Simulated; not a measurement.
Sm4+, 58 electrons, occupied as [Xe] 4f4. Calculated with a radial shooting solver on a logarithmic mesh with Libxc functionals: non-relativistic Kohn-Sham, BP86, spin-polarised, spherical densities, point nucleus; open shells are filled with parallel spins first (spin-orbit coupling, left out, can overturn this in heavy ions); relativity is left out, which matters for an element this heavy.

Radial electron density D(r) = 4 pi r^2 rho(r):

```
   r/bohr * D(r) (the largest magnitude, 106, reaches the edge; | marks zero)
 0.001227 |*
 0.001406 | *
 0.001624 | *
  0.00186 |  *
 0.002131 |   *
 0.002442 |    *
  0.00282 |     *
  0.00323 |       *
 0.003701 |         *
 0.004274 |           *
 0.004897 |             *
  0.00561 |                *
 0.006479 |                    *
 0.007423 |                       *
 0.008505 |                           *
 0.009744 |                              *
  0.01125 |                                  *
  0.01289 |                                     *
  0.01477 |                                       *
  0.01706 |                                        *
  0.01954 |                                        *
  0.02239 |                                       *
  0.02586 |                                     *
  0.02963 |                                    *
  0.03394 |                                    *
  0.03889 |                                     *
  0.04491 |                                        *
  0.05145 |                                             *
  0.05895 |                                                  *
  0.06808 |                                                     *
  0.07799 |                                                      *
  0.08936 |                                                    *
   0.1032 |                                               *
   0.1182 |                                           *
   0.1355 |                                         *
   0.1552 |                                           *
   0.1792 |                                              *
   0.2053 |                                               *
   0.2352 |                                            *
   0.2717 |                                    *
   0.3113 |                          *
   0.3566 |                    *
   0.4118 |                   *
   0.4718 |                     *
   0.5406 |                      *
   0.6193 |                     *
   0.7153 |                *
   0.8195 |           *
   0.9388 |       *
    1.084 |     *
    1.242 |    *
    1.423 |    *
    1.644 |  *
    1.883 | *
    2.157 |*
    2.472 |*
    2.854 *
     3.27 *
    3.747 *
    4.327 *
    4.957 *
```

D(r) has 4 maxima, at r = 0.0180, 0.0755, 0.200, 0.549 bohr, and minima at 0.0326, 0.135, 0.396 bohr, inside which lie 1.97, 11.41, 29.19 electrons.

The run behind this took 0.22 s of wall time on one thread (processor not recorded).
